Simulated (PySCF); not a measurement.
Geometry (Å), atoms numbered from 1 in this order:
```xyz
17

B     0.409    0.528   -2.096
O     0.356    0.585   -0.445
C     1.112   -0.438    0.247
C     0.353   -0.639    1.542
C    -1.091   -0.408    1.107
C    -0.955    0.759    0.150
H     2.140   -0.074    0.357
H     1.108   -1.340   -0.383
H     0.528   -1.636    1.971
H     0.658    0.110    2.291
H    -1.475   -1.290    0.572
H    -1.771   -0.186    1.941
H    -1.690    0.777   -0.663
H    -0.952    1.733    0.660
F     1.737    0.420   -2.343
F    -0.184    1.690   -2.459
F    -0.314   -0.592   -2.389
```

[PySCF: coordinates at the PBE0-D3(BJ)/def2-SVP level; B3LYP/pcSseg-1 with gauge-including orbitals; a single conformation; gas phase; relativity neglected; rapidly exchanging positions averaged]

Chemical shifts δ = σref − σ; $^{13}$C (σ = 179.24 ppm) and $^{1}$H (σ = 31.38 ppm) against TMS; BF3·OEt2 for $^{11}$B (σ = 97.83 ppm); $^{17}$O (σ = 334.04 ppm) vs H2O; $^{19}$F (σ = 171.94 ppm) vs CFCl3, all at this level.

```json
{"atoms": "O2", "nucleus": "$^{17}$O", "count": "1", "δ (ppm)": "?"}
{"atoms": "H9/H10/H11/H12", "nucleus": "$^{1}$H", "count": "4", "δ (ppm)": "1.85"}
{"atoms": "H7/H8/H13/H14", "nucleus": "$^{1}$H", "count": "4", "δ (ppm)": "4.07"}
{"atoms": "F15/F16/F17", "nucleus": "$^{19}$F", "count": "3", "δ (ppm)": "-168.1"}
{"atoms": "C3/C6", "nucleus": "$^{13}$C", "count": "2", "δ (ppm)": "72.9"}
{"atoms": "C4/C5", "nucleus": "$^{13}$C", "count": "2", "δ (ppm)": "28.7"}
{"atoms": "B1", "nucleus": "$^{11}$B", "count": "1", "δ (ppm)": "?"}
```

Complete the table.

## Answers


- B1: 0.2 ppm, boron bonded to 3 F, O
- O2: 91.1 ppm, oxygen bonded to 2 C, B

Shifts are as computed. Against solution values, carbons near 30 ppm lie about +2 ppm off and those near 130 ppm about +6 ppm. Of 1211 compounds with measured shifts, 218 miss one by over three times the rms of a fit or turn the order of signals round; such compounds aren't used in these exercises. The averaged F atoms aren't alike in the static structure (σ from 333 to 352 ppm); the average presumes fast exchange among these sites. Unscaled 19F shifts against computed CFCl3 carry errors that often reach 10 to 50 ppm. Experimental scales use liquid or dissolved standards, which lie at an offset from isolated H2O (liquid H2O: subtract about 36 ppm).

Cost: the B3LYP/pcSseg-1 NMR shielding run behind this (17 atoms in its input) took 21 s (wall time) on one thread of Arm Neoverse V2, with a peak memory of 1 GiB. The host was shared with other jobs, which can slow a run.
